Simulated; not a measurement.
Values are calculated unless marked as measured or tabulated.
Ne, 10 electrons, occupied as [Ne].

Code: a radial shooting solver on a logarithmic mesh with Libxc functionals. Model: scalar-relativistic Kohn-Sham, LDA (Slater exchange, Perdew-Wang correlation), spin-polarised, spherical densities, finite nucleus; Fermi nuclear charge, rms radius 3.0055 fm.

Energy parts (eV):
part                     energy
total                 -3493.257
kinetic                3487.088
electron-nucleus      -8451.477
Hartree                1790.068
exchange-correlation   -318.936

Orbitals (lengths in bohr, moments of r in powers of bohr; r(max) is where P^2 peaks; r(90%) holds 90 % of the orbital's charge):
| orbital | occ. | eigenvalue (eV) | r(90%) | <r> | r(max) | <1/r> |
|---|---|---|---|---|---|---|
| 1s | 2 | -825.7954 | 0.284 | 0.1587 | 0.1030 | 9.584 |
| 2s | 2 | -36.1156 | 1.46 | 0.9025 | 0.6834 | 1.631 |
| 2p | 6 | -13.5340 | 1.74 | 0.9815 | 0.6191 | 1.438 |

The highest occupied level is 2p at -13.534 eV. For comparison, the ionisation energy in NIST's Atomic Spectra Database is 21.565 eV (measured). In exact Kohn-Sham theory the highest level is minus the ionisation energy, but local and semilocal functionals leave it too shallow, through self-interaction and a potential that decays too fast; potentials with the right tail come closer. Summed over all electrons, <r^2> = 9.845 bohr^2, which gives a Langevin (diamagnetic) susceptibility term of -7.8 x 10^-6 cm^3/mol. The density falls to 0.001 e/bohr^3 at r = 2.98 bohr.

Run on one thread of a shared host, so times are rough (Arm Neoverse N1): 0.11 s of CPU time, 0.11 s wall, 13 iterations on 2309 mesh points.
